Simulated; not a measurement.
Basis sets compared for W(SMe2)(CO)5 (C₇H₆O₅SW). The state is a singlet with charge 0. Geometry PBE-D4/def2-SVP. The program on 4 threads of Arm Neoverse V2 on a shared host; times are rough, and most runs start from earlier orbitals.

```tsv
atom	x (Å)	y (Å)	z (Å)
W1	-0.517	0.596	0.976
S2	-0.206	-0.158	-1.495
C3	-0.130	-1.982	-1.496
C4	1.523	0.203	-1.955
H5	0.624	-2.341	-0.769
H6	0.107	-2.340	-2.517
H7	-1.131	-2.344	-1.199
H8	2.222	-0.226	-1.212
H9	1.727	-0.201	-2.966
H10	1.628	1.303	-1.968
C11	-0.760	1.176	2.881
O12	-0.891	1.506	3.991
C13	-2.146	1.739	0.416
O14	-3.062	2.387	0.117
C15	1.110	-0.551	1.494
O16	2.035	-1.205	1.765
C17	0.715	2.216	0.648
O18	1.407	3.133	0.468
C19	-1.772	-1.006	1.313
O20	-2.482	-1.906	1.506
```

In the def2 sets W takes a core potential; there is no spin–orbit coupling.

```csv
level,functions,energy (Eh),HOMO (eV),LUMO (eV),wall time
PBE-D4/def2-SVP,248,-1110.5002,-5.43,-2.68,7 s
PBE0-D4/def2-SVP,248,-1110.4423,-6.34,-1.98,14 s
```

Task: Estimate the rows for PBE-D4/def2-TZVP, PBE0-D4/def2-TZVP.

Result: 
```csv
level,functions,energy (Eh),HOMO (eV),LUMO (eV),wall time
PBE-D4/def2-TZVP,485,-1111.4030,-5.53,-2.82,15 s
PBE0-D4/def2-TZVP,485,-1111.3445,-6.37,-2.05,35 s
```
